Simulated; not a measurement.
C₂H₅NOSi, SMILES `C1=NCO[SiH2]1`, relaxed with RKS PBE0-D4/def2-TZVP from a PBE-D4/def2-SVP geometry. The force threshold is 0.005 eV/Å; the program also tests the step.

Total charge 0; spin multiplicity 1.

Start:

```xyz
10

C    -1.149   -0.431   -0.362
N    -0.231   -0.609   -1.250
C     1.072   -0.125   -0.850
O     1.105    0.460    0.449
Si   -0.424    0.424    1.181
H    -2.177   -0.774   -0.591
H     1.408    0.622   -1.607
H     1.785   -0.981   -0.896
H    -0.437   -0.386    2.448
H    -0.952    1.800    1.479
```

How much energy does the relaxation release, and in how many steps? (Estimate.)

The program gave: 1.68 kcal/mol, in 5 steps.

Which bonds change most? (Best estimate.)

The calculation gave: O4–Si5 from 1.695 to 1.652 Å; C1–Si5 from 1.907 to 1.882 Å; C3–H8 from 1.115 to 1.096 Å; C3–H7 from 1.115 to 1.096 Å.

Give the relaxed structure. (Estimate.)

Computed: 
```xyz
10

C    -1.141   -0.427   -0.356
N    -0.237   -0.603   -1.233
C     1.063   -0.124   -0.843
O     1.083    0.454    0.449
Si   -0.408    0.418    1.158
H    -2.151   -0.765   -0.585
H     1.389    0.620   -1.579
H     1.762   -0.967   -0.875
H    -0.427   -0.382    2.410
H    -0.934    1.775    1.454
```

Wall time of a run on this molecule (10 atoms): PBE0-D4/def2-TZVP relaxation, 15 s. It ran on 4 threads of Arm Neoverse V2. The host was shared, and the program was a development build.
